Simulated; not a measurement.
Q: Calculated with a radial shooting solver on a logarithmic mesh with Libxc functionals: scalar-relativistic Kohn-Sham, LDA (Slater exchange, VWN5 correlation), spin-unpolarised, spherical densities, finite nucleus; Fermi nuclear charge, rms radius of each element as measured or else 0.836 A^(1/3) + 0.57 fm. Response by self-consistent Sternheimer equations with the Hartree and adiabatic LDA kernel, the relativistic mass of each level held fixed and spin-orbit coupling left out. For heavy and open-shell atoms this level of theory can miss by tens of per cent. Rank N, C+, Mg+, Np+, Am, Tb, Pt (NIST ground configurations) by static dipole polarisability, largest first.

A: Tb 151.1, Am 132.4, Np+ 66.94, Pt 38.14, Mg+ 29.56, N 9.034, C+ 6.027 bohr^3.

Timing: 7 timed runs behind this took 0.17 to 1.5 s of wall time each (median 0.95 s), on one thread (processor not recorded).
